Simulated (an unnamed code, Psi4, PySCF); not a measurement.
acetone (C₃H₆O), singlet, at a GFN2-xTB geometry. Base run: R2SCAN/STO-3G (PySCF).

Geometry (Å):
```xyz
10

O     -0.0020     0.0050     1.4016
C     -0.0003     0.0007     0.1982
C     -0.0060     1.2660    -0.6242
C      0.0078    -1.2704    -0.6151
H      0.0002     2.1367     0.0257
H     -0.0003    -2.1365     0.0410
H     -0.8924     1.2908    -1.2542
H      0.8677     1.2896    -1.2716
H      0.8960    -1.2998    -1.2423
H     -0.8640    -1.2987    -1.2649
```
All else is at PySCF's defaults.

The same geometry, method and basis name were run in the unnamed code and Psi4 and PySCF, at each program's defaults and at the settings that a row names. The base is PySCF at its defaults. Differences at the defaults can come from grids, fitting, cores and function types together.

| code and settings | ΔE vs base (µEh) | basis functions | E (Eh) | SCF cycles | dipole (D) |
|---|---|---|---|---|---|
| PySCF, defaults (exact integrals, its default grid, spherical functions) | 0.0 | 26 | -190.58490 | 9 | 1.78 |
| Psi4, defaults (density fitting with its default set, its default grid, spherical functions) | -1445 | 26 | -190.58635 | 7 | 1.78 |
| unnamed code, defaults (factorised integrals, its default grid, spherical functions) | -49.3 | 26 | -190.58495 | - | - |
| PySCF, density fitting with def2-universal-jkfit | -1358 | 26 | -190.58626 | 9 | 1.78 |
| PySCF, fine grid | -26.0 | 26 | -190.58493 | 9 | 1.78 |
| Psi4, exact integrals, spherical functions, fine grid | -34.6 | 26 | -190.58494 | 10 | 1.78 |
| unnamed code, high accuracy | -47.5 | 26 | -190.58495 | - | - |
